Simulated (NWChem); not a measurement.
|  | SMILES | formula | geometry optimised at |
|---|---|---|---|
| A | [Be]([F])[F] | BeF2 | PBE0/def2-SVP |
| B | [NH3]->[Ag][I] | AgNH3I | PBE0/def2-SVP |
| C | [NH3]->[Ag][Cl] | AgNH3Cl | PBE0/def2-SVP |
| D | N[SiH](N)Br | SiN2H5Br | PBE0/def2-SVP |

Task: Rank by lowest singlet excitation energy, lowest first, as NWChem gives it at PBE0/def2-SVPD, TDA; def2 core potentials past Kr. Flexible species stand in one conformer each, which need not be the lowest.

Result: B (3.90 eV), C (4.62 eV), D (6.90 eV), A (9.57 eV)
